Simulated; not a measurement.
Reaction (ligand exchange at a B–N bond): `C=NB(F)F` + CH₃NH₂ → `CNB(F)F` + `C=N`

Isolated molecules relaxed with PBE0-D4/def2-TZVP; ΔE leaves out vibrations. CCSD(T)/CBS adds triple-zeta CCSD(T) − MP2 to the extrapolated MP2 energy (def2 sets, frozen cores). This one scheme is used for every species. DFT in def2-TZVPP. One conformer a species, not always the lowest.

`C=NB(F)F`:

Cartesian coordinates in Å:
```
C 0.257 -0.734 1.012
N -0.210 0.220 0.359
B -0.283 0.750 -0.936
F 0.597 1.648 -1.355
F -1.299 0.460 -1.736
H 0.852 -1.539 0.564
H 0.085 -0.805 2.091
```

CH₃NH₂:

Cartesian coordinates in Å:
```
C -0.144 -0.333 -0.437
N 0.427 0.274 0.753
H -0.908 0.268 -0.952
H -0.596 -1.292 -0.174
H 0.653 -0.543 -1.155
H -0.294 0.467 1.436
H 0.861 1.160 0.529
```

`CNB(F)F`:

Z-matrix (Å, degrees):
```
C
N 1 1.444
H 1 1.094 2 111.6
H 1 1.094 2 111.6 3 121.3
H 1 1.089 2 109.2 3 -119.3
B 2 1.391 1 126.1 3 119.5
H 2 1.006 1 115.8 3 -60.5
F 6 1.332 2 120.9 1 180.0
F 6 1.332 2 121.7 1 -0.0
```

`C=N`:

Cartesian coordinates in Å:
```
C -0.140 -0.244 -0.270
N 0.548 0.747 0.094
H -0.729 -0.879 0.402
H -0.165 -0.508 -1.329
H 0.486 0.885 1.103
```

Question: Is it downhill or uphill in electronic energy at CCSD(T)/CBS, and by how much? (An estimate is asked.)

Answer: Computed: Downhill: ΔE = -0.62 eV.

Question: What do these levels give: BLYP-D4, ωB97M-V, PBE0, CCSD(T)/def2-SVP, CCSD(T)/def2-TZVPP, CCSD/CBS(def2)? (An estimate is asked.)

Answer: The calculation gave: BLYP-D4 -0.52, ωB97M-V -0.60, PBE0 -0.56, CCSD(T)/def2-SVP -0.65, CCSD(T)/def2-TZVPP -0.63, CCSD/CBS(def2) -0.62 eV.

Largest T1 diagnostic among the species: 0.013.

From PBE to PBE0 (25 % exact exchange), in def2-TZVPP and without D4, ΔE moves by −0.04 eV. Leaving LDA and LC-ωPBE aside and taking each functional with its dispersion term where it has one, the values, not all of them listed here, spread over 0.08 eV, from PBE-QIDH to BLYP-D4. LDA lies −0.04 eV from PBE without D4.

Wall times of runs on species here (5 to 9 atoms): BLYP-D4/def2-TZVPP single point (4 runs), 0.9 to 2.7 s each; CCSD(T)/def2-SVP single point (4 runs), 0.6 to 6 s each; LC-wPBE/def2-TZVPP single point, 2 s; wB97M-V/def2-TZVPP single point (4 runs), 3.5 to 12 s each; PBE0-D4/def2-TZVP relaxation (4 runs), 4.4 to 30 s each; PBE0-D4/def2-TZVP vibrational analysis (4 runs), 11 s to 2.9 min each. They ran on 2 threads of Arm Neoverse V2 (where recorded). Some hosts were shared, and the program was a development build.
